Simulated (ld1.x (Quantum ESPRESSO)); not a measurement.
**Configuration tests for chlorine (TM)**

ld1.x (Quantum ESPRESSO) 7.5 input, shortened:

```
&input
   title='Cl', zed=17., rel=0, dft='PZ', iswitch=3,
   config='[Ne] 3s2 3p3.5 3d-2'
 /
 &inputp
   pseudotype=2, tm=.true., lloc=-1, rcloc=1.00,
   nlcc=.true., new_core_ps=.true.
 /
3
3S  1  0   2.00   0.00  1.25  1.25  0.0
3P  2  1   3.50   0.00  1.00  1.00  0.0
3D  3  2  -2.00   0.68  1.15  1.15  0.0
 &test
   configts(1)='3s2 3p3.5'
 /
```

Energies are relative to the spin-unpolarised reference configuration 3s2 3p3.5; without spin polarisation the order of configurations can differ from experiment. Spin-polarised rows fill each open shell by Hund’s rule, majority spin first.

```tsv
valence configuration	charge	ΔE all-electron (eV)	error AE − PS (meV)
3s2 3p5	0	-25.225	+21
3s2 3p4	+1	-11.238	+3.4
3s2 3p3	+2	14.302	+4.5
3s2 3p4.5	+0.5	-19.584	+11
3s2 3p5.3	-0.3	-27.402	+26
3s2 3p1	+4	105.071	+175
3s1 3p5	+1	1.162	+2.4
3s2 3p3.5 (spin-polarised)	+1.5	-1.503	-0.9
3s2 3p5 (spin-polarised)	0	-25.411	+21
```

Levels in the configuration 3s2 3p5.3:

```
level  all-electron (eV)  pseudo (eV)
   3s            -17.472      -17.500
   3p             -5.823       -5.840
```

Cost: the calculation behind this took 1.3 s (wall time) on one thread (processor not recorded).
